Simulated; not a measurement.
Mean bond length (Å) of eight silicon and germanium compounds: PBE-D3(BJ) beside PBE0-D3(BJ), computed with an electronic-structure code for isolated molecules in the bases named; differences from unrounded values. The eight are the first of their class met in an unordered collection, after screening for sound electronic states; none was chosen by its value. Each level has its own optimised geometry.

| molecule | basis | PBE0-D3(BJ) |
|---|---|---|
| C2H5FN2Si, SMILES N[Si@@H]1C=N[C@@H]1F | def2-SVP | 1.399 |
| C4H9FSi, SMILES CC/C=C(\F)[SiH3] | def2-SVP | 1.334 |
| C₃H₇NSi, SMILES NC=C=C[SiH3] | def2-SVP | 1.329 |
| C2H7ClOSi, SMILES [C@@H](C)([SiH2]Cl)O | def2-SVP | 1.388 |
| 2,5-dihydro-1H-silol-1-amine (C4H9NSi), SMILES N[SiH]1CC=CC1 | def2-SVP | 1.335 |
| dichloro(silyl)silane (Cl2H4Si2), SMILES [SiH3][SiH](Cl)Cl | def2-SVP | 1.777 |
| C2H7BrGe, SMILES [GeH]([Br])([CH3])[CH3] | def2-SVP | 1.436 |
| Ge(H)2(vinyl)(OH) (C₂H₆GeO), SMILES [GeH2]([CH]=C)[OH] | def2-SVP | 1.377 |

Q: Estimate the PBE-D3(BJ) values and say how PBE-D3(BJ) differs from PBE0-D3(BJ) over the set. (Estimate from the structure and the level; the computed values follow.)

A: 
| molecule | PBE-D3(BJ) | difference |
|---|---|---|
| C2H5FN2Si, SMILES N[Si@@H]1C=N[C@@H]1F | 1.412 | 0.013 |
| C4H9FSi, SMILES CC/C=C(\F)[SiH3] | 1.343 | 0.010 |
| C₃H₇NSi, SMILES NC=C=C[SiH3] | 1.339 | 0.010 |
| C2H7ClOSi, SMILES [C@@H](C)([SiH2]Cl)O | 1.399 | 0.011 |
| 2,5-dihydro-1H-silol-1-amine (C4H9NSi), SMILES N[SiH]1CC=CC1 | 1.345 | 0.010 |
| dichloro(silyl)silane (Cl2H4Si2), SMILES [SiH3][SiH](Cl)Cl | 1.789 | 0.012 |
| C2H7BrGe, SMILES [GeH]([Br])([CH3])[CH3] | 1.447 | 0.011 |
| Ge(H)2(vinyl)(OH) (C₂H₆GeO), SMILES [GeH2]([CH]=C)[OH] | 1.389 | 0.012 |
PBE-D3(BJ) lies below PBE0-D3(BJ) in 0 and above it in 8 of the eight; the mean signed difference is 0.011 and the largest 0.013 Å.
